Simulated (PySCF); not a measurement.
Electron correlation in Rn (radon, neutral)

[Rn], closed-shell 1S. All numbers are calculated (PySCF 2.14, a scalar-relativistic core potential, in aug-cc-pwCVTZ-PP with ECP60MDF (8s7p6d4f1g, 96 functions)). Frozen: 5s2 5p6 5d10; 8 electrons correlated.

```csv
level,correlation energy (mhartree)
CCSD,-151.93
(T),-5.23
CCSD(T),-157.16
```

Diagnostics: T1 = 0.0041, D1 = 0.0099, largest double amplitude 0.026.

Cost of the coupled-cluster step: about 10 core-seconds, for 8 correlated electrons.
